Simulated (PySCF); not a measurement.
Isomers of C7H15OPSi, one conformer each; single-point electronic energies without zero-point terms and without any empirical dispersion term.

All values: PBE0/pcSseg-1 (PySCF, non-relativistic), each on one gas-phase PBE0-D3(BJ)/def2-SVP geometry that isn't relaxed in the solvent. The solvent is an IEF-PCM continuum (Bondi radii, 1.10 Å for H, scaled by 1.2). The model holds no explicit solvent molecules, cavitation or dispersion.

```json
{"isomer": "`C1C[P@@](C(C)C)(=O)CC=1[SiH3]`", "relative energy, gas (kcal/mol)": "0.0", "dipole (D)": "3.68"}
{"isomer": "`CCP1CCC(OC)=C1[SiH3]`", "relative energy, gas (kcal/mol)": "24.7", "dipole (D)": "4.25"}
{"isomer": "`COC1=C([SiH3])P1C(C)(C)C`", "relative energy, gas (kcal/mol)": "54.2", "dipole (D)": "2.20"}
```

Problem. How do the relative energies look in chloroform (ε = 4.711)?

Solution. 
| isomer | relative energy, solvent (kcal/mol) | E(solvent) − E(gas) (kcal/mol) | dipole in solvent (D) |
| --- | --- | --- | --- |
| `C1C[P@@](C(C)C)(=O)CC=1[SiH3]` | 0.0 | -6.8 | 4.58 |
| `CCP1CCC(OC)=C1[SiH3]` | 27.5 | -4.0 | 5.37 |
| `COC1=C([SiH3])P1C(C)(C)C` | 58.5 | -2.5 | 2.73 |

The order is unchanged. Conformers: `[CH3:1][CH:2]([CH3:3])[P@@:4]1(=[O:5])[CH2:6][CH:7]=[C:8]([SiH3:9])[CH2:10]1` with C1–C2–P4–O5 177°, C2–P4–C6–C7 95°, P4–C6–C7–C8 10°, C7–C8–C10–P4 -12°, C2–P4–C10–C8 -94°; `[CH3:1][CH2:2][P:3]1[CH2:4][CH2:5][C:6]([O:7][CH3:8])=[C:9]1[SiH3:10]` with C1–C2–P3–C4 -81°, C5–C6–O7–C8 11°, C2–P3–C4–C5 -81°, P3–C4–C5–C6 -22°, C4–C5–C6–O7 -168°, C2–P3–C9–C6 90°; `[CH3:1][O:2][C:3]1=[C:4]([SiH3:5])[P:6]1[C:7]([CH3:8])([CH3:9])[CH3:10]` with C1–O2–C3–C4 0°. `C1C[P@@](C(C)C)(=O)CC=1[SiH3]` gains most from the continuum, while `CCP1CCC(OC)=C1[SiH3]` has the largest gas-phase dipole. The gains span 4.3 kcal/mol, the gas-phase energies 54.2 kcal/mol.

Run times: 6 timed runs behind this (PBE0/pcSseg-1 NMR shielding; inputs of 25 atoms) took 68 s to 2.5 min of wall time each (median 82 s), on one thread of various Arm Neoverse and Intel Xeon processors. The hosts were shared with other jobs, which can slow a run.
